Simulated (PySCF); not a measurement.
C4H8OSi, SMILES C(#CCCO)[SiH3]. Atoms are numbered in the order given.

```xyz
14

O     -3.5313     0.3355     0.5583
C     -2.2742    -0.1020     0.1348
C     -1.1547     0.8442     0.5867
C      0.1704     0.3820     0.2120
C      1.2643    -0.0402    -0.1230
Si     2.9099    -0.6634    -0.6143
H     -3.7565     1.1332     0.0686
H     -2.1097    -1.0929     0.5845
H     -2.2178    -0.2372    -0.9627
H     -1.3256     1.8466     0.1536
H     -1.2191     0.9636     1.6814
H      3.8651    -0.5368     0.5260
H      2.8112    -2.0998    -1.0091
H      3.4289     0.1232    -1.7723
```
Charge 0, spin multiplicity 1.

Geometry: PBE0-D3(BJ)/def2-SVP. This is a generated structure with no PubChem entry under its InChIKey; it may be hypothetical. The values are those of a single conformer.

Method: M06-2X/def2-TZVP run with PySCF.

ESP charges are fitted to the potential on shells at 1.4 to 2.0 van der Waals radii. Atomic charges (e):

| atom | ESP fit | Löwdin | IAO | Mulliken | meta-Löwdin |
|---|---|---|---|---|---|
| O1 | -0.65 | -0.03 | -0.56 | -0.45 | -0.54 |
| C2 | 0.26 | -0.35 | -0.02 | -0.07 | [?] |
| C3 | -0.14 | -0.26 | -0.29 | -0.36 | [?] |
| C4 | -0.03 | -0.08 | 0.00 | -0.19 | [?] |
| C5 | -0.27 | -0.21 | -0.39 | -0.02 | -0.35 |
| Si6 | 0.24 | 0.27 | 0.68 | 0.24 | [?] |
| H7 | 0.40 | 0.18 | 0.36 | 0.31 | 0.34 |
| H8 | 0.07 | 0.14 | 0.15 | 0.14 | 0.12 |
| H9 | 0.00 | 0.12 | 0.12 | 0.13 | 0.09 |
| H10 | 0.10 | 0.16 | 0.16 | 0.15 | [?] |
| H11 | 0.12 | 0.16 | 0.17 | 0.17 | [?] |
| H12 | -0.03 | -0.03 | -0.12 | -0.02 | -0.09 |
| H13 | -0.04 | -0.03 | -0.12 | -0.02 | -0.09 |
| H14 | -0.03 | -0.03 | -0.12 | -0.02 | -0.09 |

Q: Some entries are withheld; supply them. (An estimate is asked for; the answer gives what the named calculation found.)

A: 
- C2, meta-Löwdin: 0.03
- C3, meta-Löwdin: -0.22
- C4, meta-Löwdin: -0.01
- Si6, meta-Löwdin: 0.53
- H10, meta-Löwdin: 0.13
- H11, meta-Löwdin: 0.14

Q: Give the Mayer and Wiberg (Löwdin basis) orders of the bonds. (An estimate is asked for; the answer gives what the named calculation found.)

A: 
```
bond     Mayer  Wiberg
-------  -----  ------
O1–C2     1.00    1.62
C2–C3     0.94    1.20
C3–C4     0.96    1.30
C4–C5     2.93    2.78
C5–Si6    0.90    1.22
O1–H7     0.89    1.02
C2–H8     0.96    0.87
C2–H9     0.98    0.88
C3–H10    0.96    0.82
C3–H11    0.96    0.82
Si6–H12   0.95    0.95
Si6–H13   0.95    0.95
Si6–H14   0.95    0.95
```
